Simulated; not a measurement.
An input meant for the cluster ZnBr₂⁺ (charge 1, doublet; atoms displaced at random, 0.08 Å in each coordinate; with a point charge).

```yaml
crystal:
  periodic: [false, false, false]
  atoms:
    - {symbol: Zn, position_ang: [-0.077037, 0.402097, 2.164292]}
    - {symbol: Br, position_ang: [-0.077037, 0.402097, 2.114292]}
    - {symbol: Br, position_ang: [-0.040463, -0.375871, -2.205117]}
basis:
  gaussian: {orbitals: cc-pVDZ, point_charges: [{charge: 0.50, position_ang: [3.546, 0.462, 0.888]}]}
total_charge: 1
magnetization: {spin_polarized: true, initial_magnetization: 1}
hamiltonian: {xc: {name: HF}}
correlation: {method: rpa}
```

```sh
$ dft run in.yaml --threads 4 --pin off --events-out ev --progress --plain --max-ram 3916MiB
```

Output, abridged:

```
Functional definition: HF
1094 factors; integrals over basis functions are off by at most 1.7e-4 eV
mean field evaluation 1: about 10476.6865 eV, gradient 2.3e2 eV
mean field evaluation 2: about 10468.3573 eV, gradient 2.2e2 eV
mean field evaluation 4: about 10447.2915 eV, gradient 7.6e1 eV
mean field evaluation 8: about 10407.0756 eV, gradient 1.0e1 eV
mean field evaluation 16: about 10405.8705 eV, gradient 6.4e-1 eV
mean field evaluation 32: about 10405.4757 eV, gradient 3.0e-1 eV
mean field evaluation 64: about 10405.4952 eV, gradient 3.3e-1 eV
mean field evaluation 96: about 10406.2362 eV, gradient 1.1e1 eV
mean field evaluation 128: about 10404.7974 eV, gradient 6.3e-2 eV
mean field evaluation 160: about 10405.1852 eV, gradient 2.1e0 eV
mean field evaluation 192: about 10404.9279 eV, gradient 2.1e-1 eV
mean field evaluation 224: about 10404.8057 eV, gradient 2.5e-1 eV
mean field evaluation 256: about 10430.3766 eV, gradient 2.0e2 eV
mean field evaluation 288: about 10405.2893 eV, gradient 1.6e0 eV
mean field evaluation 320: about 10476.6875 eV, gradient 2.3e2 eV
mean field evaluation 352: about 10405.9249 eV, gradient 8.8e-2 eV
mean field evaluation 384: about 10405.5211 eV, gradient 4.4e-1 eV
a density is far from that of the atoms, so the factors are made again for it
1302 factors; integrals over basis functions are off by at most 8.6e-5 eV
mean field evaluation 416: about 10468.3393 eV, gradient 2.2e2 eV
mean field evaluation 448: about 10405.4596 eV, gradient 2.3e-1 eV
mean field evaluation 480: about 10405.4699 eV, gradient 1.2e0 eV
mean field evaluation 512: about 10407.9578 eV, gradient 1.9e1 eV
mean field evaluation 544: about 10404.8498 eV, gradient 4.6e-1 eV
mean field evaluation 576: about 10404.9914 eV, gradient 2.4e-1 eV
mean field evaluation 608: about 10404.7836 eV, gradient 1.1e-1 eV
mean field evaluation 640: about 10429.6058 eV, gradient 2.1e2 eV
mean field evaluation 672: about 10407.2590 eV, gradient 1.5e1 eV
mean field evaluation 704: about 10404.8081 eV, gradient 2.0e-1 eV
mean field evaluation 736: about 10413.3484 eV, gradient 5.6e-1 eV
mean field evaluation 768: about 10405.9038 eV, gradient 1.4e-2 eV
mean field evaluation 800: about 10405.4389 eV, gradient 1.3e-2 eV
mean field 10404.76768779 eV, 382.3681599215 hartree, gradient 2.3e-6 eV, S^2 1.784627; 17 other end points of the search recorded, 0 dependent functions left out
23 core orbitals not correlated, not the lowest: weight in the atoms' cores, before any rotation towards them, 0.391 or more for the frozen orbitals, at most 0.286 for the correlated occupied ones
reference 10404.76768779 eV, 382.3681599215 hartree; 27, 26 occupied and 47, 48 virtual orbitals, 1302 factors
Total energy: 10391.13286283 eV, 381.8670893462 hartree
```

In this input one atom was put on top of another. Self-consistency was reached. The result belongs to that input, not to the species as meant.

Correlated methods freeze 23 core orbitals; core or outer-core shells of Br are correlated, in sets that lack core-valence functions. The charge 1 doublet is spin-contaminated (final ⟨S²⟩ up to 1.78, 0.75 for a pure state).

The run behind this (3 atoms in its input) needed 72 s (wall time) on 4 threads of Arm Neoverse V2. The host was shared, so the time is rough. The program was a development build.
